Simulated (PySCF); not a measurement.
The PySCF input:
```python
from pyscf import gto, scf, dft

mol = gto.Mole()
mol.atom = '''
    Te    0.000243   -0.005206    0.196833
    Cl    1.523600   -1.933543   -0.203646
    Cl    1.938064    1.527298   -0.112629
    Cl   -1.523972    1.941505   -0.097392
    Cl   -1.938436   -1.519337   -0.188409
'''
mol.basis = 'def2-sv(p)'
mol.ecp = {'Te': 'def2-sv(p)'}
mol.charge = -1
mol.spin = 1
mol.verbose = 4
mol.build()

mf = dft.UKS(mol)
mf.xc = 'r2scan'
mf = mf.density_fit(auxbasis='def2-universal-jkfit')
mf.kernel()
mf.analyze()
```

What is the computed HOMO energy (DF-R2SCAN/def2-SV(P) (PySCF))?

-1.42 eV

What is the computed nuclear repulsion energy (DF-R2SCAN/def2-SV(P))?

584.3235 Eh

What is the computed <S^2> (DF-R2SCAN/def2-SV(P))?

0.752

These values belong to the state on which the SCF converged, which isn't shown to be the lowest.

Roughly what does it cost on one core?

about 19 core-seconds (a rough figure).
